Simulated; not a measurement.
The numbers below are computed, except where a source is named.
Species: Am. Configuration: [Rn] 5f6 7p3 (not the ground configuration). Code: a radial shooting solver on a logarithmic mesh with Libxc functionals. Model: scalar-relativistic Kohn-Sham, r2SCAN, spin-polarised, spherical densities, finite nucleus; open shells are filled with parallel spins first (spin-orbit coupling, left out, can overturn this in heavy ions); meta-GGA in the generalised Kohn-Sham scheme; Fermi nuclear charge, rms radius 5.9048 fm.

Radial electron density D(r) = 4 pi r^2 rho(r):

| r (bohr) | D(r) (e/bohr) | spin D(r) |
|---|---|---|
| 0.002706 | 79.20 | 0.0000174 |
| 0.003757 | 103.7 | 0.0000699 |
| 0.005173 | 125.2 | 0.000208 |
| 0.007182 | 137.8 | 0.000558 |
| 0.00997 | 135.6 | 0.00133 |
| 0.01384 | 124.2 | 0.00278 |
| 0.01906 | 124.3 | 0.00463 |
| 0.02646 | 153.0 | 0.00523 |
| 0.03673 | 186.3 | 0.00102 |
| 0.05099 | 175.2 | -0.00487 |
| 0.07021 | 149.2 | 0.0235 |
| 0.09747 | 173.8 | 0.196 |
| 0.1353 | 167.9 | 0.665 |
| 0.1878 | 114.8 | 1.31 |
| 0.2587 | 131.4 | 1.28 |
| 0.3591 | 102.1 | 0.178 |
| 0.4985 | 49.12 | 0.571 |
| 0.692 | 41.34 | 3.82 |
| 0.9606 | 24.65 | 5.79 |
| 1.323 | 13.93 | 4.34 |
| 1.836 | 6.742 | 1.59 |
| 2.549 | 1.725 | 0.446 |
| 3.539 | 0.8549 | 0.744 |
| 4.873 | 0.7794 | 0.777 |
| 6.765 | 0.2841 | 0.284 |
| 9.391 | 0.03179 | 0.0318 |
| 13.04 | 0.0008986 | 0.000899 |

D(r) has 5 maxima, at r = 0.00803, 0.0404, 0.113, 0.278, 4.02 bohr, and minima at 0.0164, 0.0713, 0.199, 3.40 bohr, inside which lie 1.83, 10.80, 30.13, 92.40 electrons.

The run behind this took 0.62 s of wall time on one thread (processor not recorded).
